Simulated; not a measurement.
Input file:

```yaml
crystal:
  periodic: [false, false, false]
  atoms:
    - { symbol: Zr, position_ang: [-0.065482, 0.120049, -0.069556] }
    - { symbol: F, position_ang: [-0.055437, 0.13476, 1.871454] }
    - { symbol: Cl, position_ang: [2.090176, 0.261158, -0.956878] }
    - { symbol: F, position_ang: [-0.987681, 1.658905, -0.630866] }
    - { symbol: Cl, position_ang: [-1.230478, -1.718497, -0.91552] }
    - { symbol: H, position_ang: [1.380364, -2.168456, 1.333615] }
    - { symbol: H, position_ang: [1.063239, -1.671118, 1.74575] }
basis:
  gaussian: { orbitals: def2-SVP }
hamiltonian:
  xc: pbe0
relax:
  f_tol: 0.03
  max_steps: 50
```

Command:

```bash
$ dft run input.yaml --threads 2 --pin off --max-ram 3072MiB --backend cpu --events-out ev --progress --plain --runs-dir out
```

Hardware: 2 threads of Arm Neoverse V2, with other jobs on the host.

**Question.** Roughly how long does this run take, and how much memory?

**Answer.** 19 s, with a peak of 0.25 GiB, for 5 ionic steps.
